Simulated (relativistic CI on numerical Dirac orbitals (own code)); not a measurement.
Electric-dipole lines of Bh XXX

Method of calculation: Dirac-Coulomb-Breit CI, separate exchange-only KLI orbitals for each configuration, a model potential for QED, unscaled Slater integrals (own radial code, finite nucleus).

Configurations in the expansion (outside the closed core [Kr] 4d10 4f14): 5s2 5p6 5d10, 5s2 5p6 5d9 5f, 5s2 5p6 5d9 6s, 5s2 5p6 5d9 5g, 5s2 5p5 5d10 5f, 5s2 5p6 5d9 6p, 5s2 5p5 5d10 5g, 5s 5p6 5d10 5f, 5s2 5p6 5d9 6d, 5s2 5p5 5d10 6s. Double excitations out of closed p, d and f shells are left out; levels of such configurations are missing from the list, as are those of other unlisted configurations, and high levels can miss mixing partners.

```
λ vac (nm)                      Lower                      Upper   A (s⁻¹)  E lower (eV)  E upper (eV)
    3.7443  5s2 5p6 5d9 5f 1H°_5 [20]  5s2 5p5 5d10 5f 3G_4 [89]  3.72e+12       213.087       544.218
    4.5800      5s2 5p6 5d10 1S_0 [1]  5s2 5p6 5d9 6p 3D°_1 [29]  2.61e+12         0.000       270.705
    5.1497      5s2 5p6 5d10 1S_0 [1]  5s2 5p6 5d9 5f 1P°_1 [26]  8.87e+12         0.000       240.761
    6.2205   5s2 5p6 5d9 5f 3D°_2 [5]   5s2 5p6 5d9 5g 3F_2 [57]  1.27e+12       179.411       378.727
    6.2911   5s2 5p6 5d9 5f 1D°_2 [9]  5s2 5p5 5d10 5f 3D_3 [60]  1.08e+12       184.806       381.885
    6.2980   5s2 5p6 5d9 5f 3F°_3 [6]   5s2 5p6 5d9 5g 3G_3 [55]  9.70e+11       181.506       378.369
    6.3356   5s2 5p6 5d9 5f 3F°_3 [6]   5s2 5p6 5d9 5g 3G_4 [54]  6.86e+11       181.506       377.201
    6.3477   5s2 5p6 5d9 5f 3H°_6 [8]   5s2 5p6 5d9 5g 3G_5 [58]  5.92e+11       183.789       379.109
    6.3919  5s2 5p6 5d9 5f 3F°_4 [10]  5s2 5p5 5d10 5f 3F_4 [59]  8.11e+11       187.583       381.554
    6.4357  5s2 5p6 5d9 5f 3H°_4 [16]   5s2 5p6 5d9 5g 3I_5 [71]  1.26e+12       205.396       398.047
    6.4386   5s2 5p6 5d9 5f 3G°_4 [7]   5s2 5p6 5d9 5g 1H_5 [50]  9.45e+11       182.003       374.566
    6.4505   5s2 5p6 5d9 5f 3H°_5 [4]   5s2 5p6 5d9 5g 3I_6 [46]  1.23e+12       179.019       371.229
    6.4735  5s2 5p6 5d9 5f 3F°_4 [10]   5s2 5p6 5d9 5g 3G_5 [58]  7.80e+11       187.583       379.109
    6.6256  5s2 5p6 5d9 5f 3G°_4 [22]   5s2 5p6 5d9 5g 3H_5 [78]  1.16e+12       215.792       402.922
    6.6337   5s2 5p6 5d9 5f 3H°_6 [8]   5s2 5p6 5d9 5g 3I_7 [44]  1.18e+12       183.789       370.688
    6.6503  5s2 5p6 5d9 5f 1H°_5 [20]   5s2 5p6 5d9 5g 1I_6 [72]  1.20e+12       213.087       399.522
    6.6529  5s2 5p6 5d9 5f 3G°_5 [11]   5s2 5p6 5d9 5g 3H_6 [52]  1.08e+12       188.990       375.352
    6.6896   5s2 5p6 5d9 5f 3H°_5 [4]  5s2 5p5 5d10 5f 3G_4 [41]  6.49e+11       179.019       364.359
    6.7707   5s2 5p6 5d9 5f 3H°_6 [8]  5s2 5p5 5d10 5f 3G_5 [43]  5.18e+11       183.789       366.907
    11.282   5s2 5p6 5d9 6s 3D_3 [14]  5s2 5p6 5d9 6p 3F°_4 [30]  3.30e+11       195.232       305.132
```

Terms are leading LS components. Brackets give the number of a level in order of energy, since labels repeat. The list gives strong lines, with weight on those to low levels, without lines whose two gauges differ by over a factor of 2.5. Levels whose partners in the same complex of configurations lie outside the list can be far off, and so can their lines. Rates are taken at the computed energies, electric ones in the length gauge.

At this charge energies of transitions that change n are usually good to better than 1 %, and those within a shell (Δn = 0) to a few per cent.

LS names give the leading component of a level, which can be under half, so a name can repeat, a term be missing and a line seem to break the LS rules.

Time and hardware: the calculation behind this took 1.5 s on one thread of Arm Neoverse N1. The host was shared with other jobs, which can slow a run.
